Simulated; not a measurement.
Calculated with an electronic-structure code (gas phase, PBE0-D4/def2-TZVP geometries, no zero-point term in ΔE). CCSD(T)/CBS adds triple-zeta CCSD(T) − MP2 to the extrapolated MP2 energy (def2 sets, frozen cores). This one scheme is used for every species. Elements past krypton have def2 core potentials. For Sn outer-core shells are correlated without core-valence functions, which leaves a few kJ/mol of doubt a bond. One conformer a species, not always the lowest.

Reaction (formal hydrolysis of a C–Sn bond): `ClB[CH2][SnH3]` + H₂O → `OCBCl` + `[SnH4]`

```tsv
level	ΔE (kJ/mol)
HF/def2-TZVPP	87.0
HF/CBS(def2)	87.9
```

**Question.** What does CCSD(T)/CBS give? (Best estimate.)

**Answer.** Computed: +119.6 kJ/mol. The listed levels differ from it by -32.6, -31.7 kJ/mol.

Largest T1 diagnostic among the species: 0.013.

In def2-TZVPP, CCSD(T) changes the Hartree–Fock value by +23.3 kJ/mol (the triples alone add +3.0 kJ/mol) and MP2 changes it by +38.0 kJ/mol. The D4 term adds +8.0 kJ/mol with B3LYP and +4.5 kJ/mol with PBE0; it sums over pairs of atoms, weighted by their polarisabilities, and B3LYP, whose exchange is more repulsive, gets the larger term.

B3LYP here is the variant with VWN-RPA as its local correlation; programs differ in this.

CCSD(T)/CBS has its own doubt, a few kJ/mol and more with outer-core shells, so smaller differences from it don't rank the levels.

Wall times of runs on species here (3 to 10 atoms): PBE0-D4/def2-TZVPP single point (4 runs), 0.2 to 2.9 s each; CCSD(T)/def2-TZVPP single point (4 runs), 0.3 s to 2.5 min each. They ran on 2 to 4 threads of AMD EPYC 7R13 or Arm Neoverse V1 (where recorded). Some hosts were shared with other jobs. The program was a development build.
